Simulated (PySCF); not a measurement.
C₈H₆.
SMILES with atom numbers: `[CH:1]#[C:2][C:3]1=[CH:4][C@@H:5]([C:6]#[CH:7])[CH2:8]1` (hydrogens: H9 on C1; H10 on C4; H11 on C5; H12 on C7; H13, H14 on C8)

The geometry is computed with GFN2-xTB (gas phase).

What internal coordinates does the optimisation give?

```
  bond  length (pm)   order
 C1≡C2        120.2  triple
 C2–C3        139.8  single
 C3=C4        134.0  double
 C4–C5        151.2  single
 C5–C6        144.2  single
 C6≡C7        119.7  triple
 C5–C8        156.0  single
 C3–C8        151.2  single
 C1–H9        104.9  single
C4–H10        107.4  single
C5–H11        109.4  single
C7–H12        104.9  single
C8–H13        108.9  single
C8–H14        108.9  single
```

Orders are formal, as drawn. A selection of angles:
```
     angle  degrees
  C2–C1–H9    179.0
  C1–C2–C3    178.2
  C2–C3–C4    135.3
  C2–C3–C8    130.4
  C4–C3–C8     94.3
  C3–C4–C5     94.0
 C3–C4–H10    134.7
 C5–C4–H10    131.3
  C4–C5–C6    115.7
  C4–C5–C8     85.9
 C4–C5–H11    114.4
  C6–C5–C8    115.7
 C6–C5–H11    109.8
 C8–C5–H11    113.8
  C5–C6–C7    178.3
 C6–C7–H12    179.0
 C5–C8–H13    114.4
 C5–C8–H14    115.0
  C3–C8–C5     85.7
 C3–C8–H13    114.9
 C3–C8–H14    115.5
H13–C8–H14    109.8
```

Torsions: C2–C3–C4–C5 -179° (antiperiplanar); C3–C4–C5–C6 -117° (anticlinal); C4–C5–C8–C3 0° (synperiplanar); C2–C3–C8–C5 179° (antiperiplanar).

The 8 C–C bonds span 1.197 Å (C6≡C7, drawn triple) to 1.560 Å (C5–C8, drawn single), a spread of 0.363 Å. The 4-membered ring C3–C4–C5–C8 has internal angles of 85.7° to 94.3°; it is planar, 0.00 Å rms from its mean plane, widest ring torsion 1°.

No frequency check.

The B3LYP/pcJ-1 indirect spin-spin coupling run behind this (14 atoms in its input) took 55 s on one thread (processor not recorded).
